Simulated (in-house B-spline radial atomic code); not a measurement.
Cn. Computed with a B-spline radial atomic code. Model: all-electron spherical atom, spin shells full or empty, radial basis limit, no spin-orbit coupling, Breit or QED, empty-state partial waves extrapolated as (l+1/2)^-4, RPA, G0W0 and static COHSEX of the highest shell as one setting changes (uncorrelated shells keep exact exchange).

Without the two-electron picture change, core correlation of heavy ions comes too large.

Given: element Cn; charge 0; filled core Rn; hamiltonian one-electron scalar X2C; mean-field start HSE06; highest l of empty states 9; nuclear rms radius 6.0716 fm; highest mean-field shell 6d.

Shell: 5f 7 7, 6d 5 5, 7s 1 1 (electrons up and down).

```csv
lowest nl shells left uncorrelated,RPA correlation energy (hartree),G0W0 level (eV),G0W0 minus most complete (meV),COHSEX level (eV),removal by RPA minus most complete (meV)
0,-10.86,-13.175,0,-16.582,0
1,-10.409,-13.175,0,-16.582,-0.1
2,-10.15,-13.175,0.2,-16.582,0.4
3,?,?,?,?,?
4,-9.2262,-13.175,0.8,-16.582,1.5
5,-8.5583,-13.174,1.4,-16.583,1.1
6,-7.4206,-13.172,3.1,-16.578,-1.7
7,-7.2282,-13.172,3.1,-16.577,3.2
8,-6.6378,-13.172,3.4,-16.576,2.7
9,-5.584,-13.179,-3.3,-16.59,-9
10,-4.0403,-13.154,21,-16.532,-26.9
11,-3.8892,-13.155,20.5,-16.535,-17
12,?,?,?,?,?
13,-2.5047,-13.185,-9.1,-16.589,-39.8
14,-2.3153,-13.188,-12.2,-16.608,-5.1
15,-0.96825,-13.022,153.9,-16.165,-110.6
16,-0.63823,-13.155,20.4,-16.388,-119.7
17,-0.46349,-13.36,-184.7,-16.265,-2576.6
```

(1) What follows for lowest nl shells left uncorrelated = 3?

(2) What follows for lowest nl shells left uncorrelated = 12?

## Answers

(1) RPA correlation energy -9.4389 hartree; G0W0 level -13.175 eV; G0W0 minus most complete 0.6 meV; COHSEX level -16.583 eV; removal by RPA minus most complete -0.1 meV.

(2) RPA correlation energy -3.3937 hartree; G0W0 level -13.16 eV; G0W0 minus most complete 15.3 meV; COHSEX level -16.549 eV; removal by RPA minus most complete -15.4 meV.

Time and hardware: 18 timed runs behind this needed 9 to 46 s of wall time each (median 25 s), on one thread of Arm Neoverse N1. The hosts were shared, so the times are rough.
